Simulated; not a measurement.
A set of 12 reactions (redistribution), with CCSD(T)/CBS values in kJ/mol:

```csv
reaction,ΔE
`[NH2][GeH2][SiH2]Cl` + `[SiH3]CC[SiH3]` → `[NH2][GeH2][CH2][SiH3]` + `[SiH3]C[SiH2]Cl`,-61.9
`[SeH][SiH]1BO1` + `[SiH3][InH2]` → `[SiH3][SiH]1BO1` + `[SeH][InH2]`,-30.4
`BNC` + `[GeH][Br]` → `CNBBr` + `[GeH2]`,54.4
`F[BH][SnH2][SiH3]` + `B[N](C)[GeH3]` → `C[N]([GeH3])BF` + `[BH2][SnH2][SiH3]`,4.1
`C=N[SiH](N)Cl` + `FC(F)N[SiH3]` → `N[SiH](F)Cl` + `C=NC(F)N[SiH3]`,-117.7
`C[N](C)[Ga]([NH2])[NH2]` + `[NH2][V](=[O])([OH])[OH]` → `C[N](C)[Ga]([NH2])[OH]` + `[NH2][V]([NH2])(=[O])[OH]`,-7.0
`[CH3][In]([NH2])[O][SiH3]` + `CC[BH][GeH3]` → `[CH3][In]([NH2])[GeH3]` + `CCBO[SiH3]`,-138.8
`COBCN` + `[CH3][GaH][NH2]` → `NBCN` + `C[O][GaH][CH3]`,1.8
`N[Si](N)(Cl)Cl` + `CB(F)[SiH2]O` → `N[Si](F)(Cl)Cl` + `CB(N)[SiH2]O`,-69.8
`[OH][Au]` + `CSB(O)F` → `C[S][Au]` + `OB(O)F`,-215.8
`F[Si](F)(F)[SiH3]` + `Cl[SiH]1NCO1` → `F[Si](F)([SiH3])Cl` + `F[SiH]1NCO1`,2.5
`[SiH3]C1=C(Cl)B1` + `F[SiH2][SeH]` → `[SiH3][SiH2][SeH]` + `FC1=C(Cl)B1`,243.4
```

Program: an electronic-structure code. Geometries: PBE0-D4/def2-TZVP. ΔE: electronic, gas phase. CCSD(T)/CBS adds triple-zeta CCSD(T) − MP2 to the extrapolated MP2 energy (def2 sets, frozen cores). DFT in def2-TZVPP. B3LYP here is the variant with VWN-RPA as its local correlation; programs differ in this. Elements past krypton have def2 core potentials. For Au, Br, Ga, Ge, In, Se, Sn, V outer-core shells are correlated without core-valence functions, which leaves a few kJ/mol of doubt a bond. Scalar relativity is left out up to krypton. One conformer a species, not always the lowest.

(1) Give the mean, mean absolute and largest difference (level minus CCSD(T)/CBS, kJ/mol) for: PBE-D4, r2SCAN-D4, PBE0-D4, ωB97X-V, PBE0, B3LYP, MP2/def2-TZVPP, SCS-MP2/def2-TZVPP, CCSD(T)/def2-TZVPP, HF/def2-QZVPP, MP2/def2-QZVPP, SCS-MP2/def2-QZVPP, HF/CBS(def2), CCSD/CBS(def2). (Estimate.)

The largest T1 diagnostic in the set is 0.033, for `[NH2][V](=[O])([OH])[OH]` (customary mark 0.02).

CCSD(T)/CBS is a level of theory with its own doubt, and the functionals carry their triple-zeta basis error, so these figures describe this set and don't rank the functionals.

Results:

(1) The calculation gave: 
| level | mean | mean absolute | largest |
| --- | --- | --- | --- |
| PBE-D4 | 0.3 | 10.4 | -42.8 |
| r2SCAN-D4 | -0.4 | 5.2 | -18.8 |
| PBE0-D4 | -1.2 | 7.0 | -31.5 |
| ωB97X-V | 1.1 | 5.4 | 17.0 |
| PBE0 | -1.3 | 7.2 | -31.1 |
| B3LYP | 0.4 | 6.7 | -17.4 |
| MP2/def2-TZVPP | -1.7 | 4.3 | 10.5 |
| SCS-MP2/def2-TZVPP | -0.4 | 2.7 | 8.6 |
| CCSD(T)/def2-TZVPP | -1.1 | 2.4 | -6.7 |
| HF/def2-QZVPP | -0.3 | 6.8 | -16.5 |
| MP2/def2-QZVPP | -1.0 | 4.2 | 15.3 |
| SCS-MP2/def2-QZVPP | 0.2 | 2.5 | 13.4 |
| HF/CBS(def2) | -0.3 | 6.8 | -16.5 |
| CCSD/CBS(def2) | -0.1 | 1.4 | -3.4 |

Wall times of runs on species here (3 to 16 atoms): PBE-D4/def2-TZVPP single point (48 runs), 0.6 to 17 s each on 2 to 4 threads, plus one NVIDIA H100 GPU for 5 of the runs; CCSD(T)/def2-QZVPP single point (3 runs), 6.5 to 14 s each on 2 threads, plus one NVIDIA H100 GPU for 2 of the runs; MP2/def2-QZVPP single point (45 runs), 3.4 to 92 s each on 2 to 4 threads, plus one NVIDIA H100 GPU for 6 of the runs; PBE0-D4/def2-TZVP vibrational analysis (37 runs), 3 s to 7.6 min each on 2 to 4 threads, plus one NVIDIA H100 GPU for 4 of the runs. They ran on various AMD EPYC, Arm Neoverse and Intel Xeon processors (where recorded). Some hosts and some GPUs were shared, and the program was a development build.
